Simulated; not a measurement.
Consider the substitution at a C–C bond: `BC1(C)CC1` + `[NH2][Sn][OH]` → `C[O][Sn][NH2]` + `BC1CC1`.

Isolated molecules relaxed with PBE0-D4/def2-TZVP; ΔE leaves out vibrations. CCSD(T)/CBS is the MP2 limit (def2-TZVPP, def2-QZVPP) plus CCSD(T) − MP2 in def2-TZVPP, frozen cores. Functionals use def2-TZVPP. B3LYP here is the variant with VWN-RPA as its local correlation; programs differ in this. def2 core potentials past Kr. For Sn outer-core shells are correlated without core-valence functions, which leaves a few kJ/mol of doubt a bond. Each species was taken in one conformer, which may not be the lowest.

(1) Is it downhill or uphill in electronic energy at CCSD(T)/CBS, and by how much? (Best estimate.)

(2) What do these levels give: PBE-D4, B3LYP-D4, ωB97X-V, ωB97M-V, PBE, r2SCAN, PBE0, HF/def2-TZVPP, CCSD/def2-TZVPP, HF/def2-QZVPP, SCS-MP2/def2-QZVPP, HF/CBS(def2)? (Best estimate.)

Largest T1 diagnostic among the species: 0.017.

Results:

(1) The program gave: Uphill: ΔE = +59.1 kJ/mol.

(2) The calculation gave: PBE-D4 52.7, B3LYP-D4 48.7, ωB97X-V 53.9, ωB97M-V 56.8, PBE 51.7, r2SCAN 53.3, PBE0 54.7, HF/def2-TZVPP 46.1, CCSD/def2-TZVPP 56.2, HF/def2-QZVPP 46.1, SCS-MP2/def2-QZVPP 59.4, HF/CBS(def2) 46.1 kJ/mol.

In def2-TZVPP, CCSD(T) changes the Hartree–Fock value by +10.6 kJ/mol (the triples alone add +0.5 kJ/mol) and MP2 changes it by +17.4 kJ/mol.

Wall-clock times of runs on species here (6 to 14 atoms): PBE-D4/def2-TZVPP single point (4 runs), 0.95 to 3.7 s each; PBE0-D4/def2-TZVP vibrational analysis (3 runs), 26 s to 2.9 min each. They ran on 2 to 4 threads of Arm Neoverse V1 or Arm Neoverse V2 (where recorded). Some hosts were shared, so the times are rough. The program was a development build.
